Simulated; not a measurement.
Consider the ligand exchange at the Si–C bond: `O=CC[SiH3]` + `N[SiH](N)N` → `N[SiH](N)N[SiH3]` + `CC=O`.

Program: an electronic-structure code. Geometries: PBE0-D4/def2-TZVP. ΔE: electronic, gas phase. CCSD(T)/CBS is the MP2 limit (def2-TZVPP, def2-QZVPP) plus CCSD(T) − MP2 in def2-TZVPP, frozen cores. This one scheme is used for every species. DFT in def2-TZVPP. B3LYP here is the variant with VWN-RPA as its local correlation; programs differ in this. One conformer a species, not always the lowest.

`O=CC[SiH3]`:

Z-matrix (Å, degrees):
```
C
C 1 1.497
Si 1 1.889 2 112.7
H 1 1.097 2 108.4 3 -123.5
H 1 1.097 2 108.4 3 123.5
O 2 1.202 1 123.9 3 0.0
H 2 1.111 1 116.0 3 -180.0
H 3 1.483 1 110.6 2 -61.3
H 3 1.483 1 110.6 2 61.3
H 3 1.488 1 107.7 2 180.0
```

`N[SiH](N)N`:

Z-matrix (Å, degrees):
```
Si
N 1 1.716
N 1 1.716 2 123.1
N 1 1.711 2 104.0 3 117.3
H 1 1.491 2 103.6 3 -116.5
H 2 1.006 1 120.2 3 83.5
H 2 1.007 1 121.2 3 -64.5
H 3 1.006 1 120.2 2 -83.5
H 3 1.007 1 121.2 2 64.5
H 4 1.006 1 120.0 2 -171.6
H 4 1.006 1 120.0 2 41.7
```

`N[SiH](N)N[SiH3]`:

Cartesian coordinates in Å:
```
N -1.280 -1.162 -1.598
Si -0.496 -0.827 -0.112
N -1.223 0.097 1.138
N 0.898 0.090 -0.518
Si 1.731 1.179 0.532
H -1.936 -1.923 -1.663
H -1.505 -0.427 -2.249
H -0.286 -2.162 0.508
H -1.510 1.053 1.006
H -1.759 -0.354 1.861
H 1.348 -0.124 -1.395
H 2.088 0.564 1.838
H 0.944 2.411 0.814
H 2.985 1.585 -0.163
```

`CC=O`:

Cartesian coordinates in Å:
```
C -0.230 -0.225 0.560
C 0.320 0.315 -0.720
O 1.139 1.189 -0.798
H -1.317 -0.103 0.569
H 0.213 0.279 1.418
H -0.037 -1.301 0.613
H -0.087 -0.155 -1.643
```

(1) Is it downhill or uphill in electronic energy at CCSD(T)/CBS, and by how much? (An estimate is asked.)

(2) What do these levels give: PBE-D4, r2SCAN-D4, PBE0-D4, ωB97X-V, B2PLYP, r2SCAN, B3LYP, MP2/def2-TZVPP, SCS-MP2/def2-TZVPP, HF/def2-QZVPP, MP2/CBS(def2), CCSD/CBS(def2)? (Best estimate.)

Largest T1 diagnostic among the species: 0.014.

## Answers

(1) The program gave: Downhill: ΔE = -14.6 kcal/mol.

(2) The calculation gave: PBE-D4 -13.4, r2SCAN-D4 -14.6, PBE0-D4 -14.1, ωB97X-V -14.5, B2PLYP -14.9, r2SCAN -14.4, B3LYP -14.5, MP2/def2-TZVPP -15.1, SCS-MP2/def2-TZVPP -15.5, HF/def2-QZVPP -16.9, MP2/CBS(def2) -15.0, CCSD/CBS(def2) -14.8 kcal/mol.

The D4 term adds −0.9 kcal/mol with B3LYP and −0.6 kcal/mol with PBE0; it sums over pairs of atoms, weighted by their polarisabilities, and B3LYP, whose exchange is more repulsive, gets the larger term. In def2-TZVPP, CCSD(T) changes the Hartree–Fock value by +2.0 kcal/mol (the triples alone add +0.2 kcal/mol) and MP2 changes it by +1.6 kcal/mol.

Wall times of runs on species here (7 to 14 atoms): PBE-D4/def2-TZVPP single point (4 runs), 0.8 to 3.9 s each; PBE0-D4/def2-TZVPP single point (4 runs), 0.75 to 4.7 s each; wB97X-V/def2-TZVPP single point (4 runs), 2 to 11 s each; PBE0-D4/def2-TZVP relaxation (4 runs), 12 to 43 s each; PBE0-D4/def2-TZVP vibrational analysis (3 runs), 21 s to 2.8 min each; CCSD(T)/def2-TZVPP single point (4 runs), 8.5 s to 17 min each. They ran on 2 to 4 threads of Arm Neoverse V1. The hosts were shared, so the times are rough. The program was a development build.
